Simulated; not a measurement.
B4+, configuration 1s1.

All-electron calculation, scalar-relativistic Kohn-Sham, exchange-only LDA, spin-polarised, spherical densities, finite nucleus; open shells are filled with parallel spins first; Fermi nuclear charge, rms radius 2.406 fm. Program: a radial shooting solver on a logarithmic mesh with Libxc functionals.

Energy parts (hartree):
total: -12.28327
kinetic: 12.29137
electron-nucleus: -24.79403
Hartree: 1.54568
exchange: -1.32629

Orbitals (lengths in bohr, moments of r in powers of bohr; r(max) is where P^2 peaks):
orbital  occ.  eigenvalue (hartree)  r(max)
1s up       1             -11.17969  0.2009

The highest occupied level is 1s up at -304.21 eV. For comparison, the ionisation energy in NIST's Atomic Spectra Database is 340.23 eV (theoretical). In exact Kohn-Sham theory the highest level is minus the ionisation energy, but local and semilocal functionals leave it too shallow, through self-interaction and a potential that decays too fast; potentials with the right tail come closer. Spin moment in Bohr magnetons: 1. Summed over all electrons, <r^2> = 0.1234 bohr^2, which gives a Langevin (diamagnetic) susceptibility term of -0.0977 x 10^-6 cm^3/mol. The density falls to 0.001 e/bohr^3 at r = 1.07 bohr. The spin density at the nucleus is 39.65 e/bohr^3 (1s 39.65). The electron density at the nucleus is 39.65 e/bohr^3 (large components only).

Time and hardware: the run behind this took 0.02 s (wall time) on one thread (processor not recorded).
